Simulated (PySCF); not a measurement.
## Rn⁵¹⁺: ionisation energy

Rn⁵¹⁺ [Ar] 3d10 4s2 4p5 [4p1/2^2 4p3/2^3, M_J = 3/2] → Rn⁵²⁺ [Ar] 3d10 4s2 4p4 [4p1/2^2 4p3/2^2, M_J = 2], as a difference of total energies. Computed with PySCF 2.14 in an uncontracted even-tempered set (16 s from 7.7 bohr⁻², ratio 2.8; 14 p from 10 bohr⁻², ratio 2.8; 8 d from 18 bohr⁻², ratio 2.8; 4 f from 45 bohr⁻², ratio 3), with the two-component X2C-1e Hamiltonian. Correlated levels: [Ne] frozen; the 78 highest virtual spinors dropped. "Screened" scales the spin-orbit matrix elements by Boettger's factors to mimic the two-electron term; Breit and QED terms are absent.

```tsv
method	ionisation energy (eV)
GHF (spin-free)	3059.8
GMP2 (spin-free)	3061.2
GHF (screened spin-orbit)	3002.4
GMP2 (screened spin-orbit)	3003.8
```

Breit and QED terms and the two-electron picture change are absent.

The spin-free rows relax to the high-spin LS determinant and lack the spin-orbit shift.

The labels give the starting determinants; with spin-orbit coupling the two ends relaxed to ⟨J²⟩ = 3.75, ⟨L²⟩ = 2.14, ⟨S²⟩ = 0.89 and ⟨J²⟩ = 6.00, ⟨L²⟩ = 3.38, ⟨S²⟩ = 1.48.

For comparison: 3010 ± 4 eV (theoretical estimate listed by NIST; NIST Atomic Spectra Database, ionization energies).
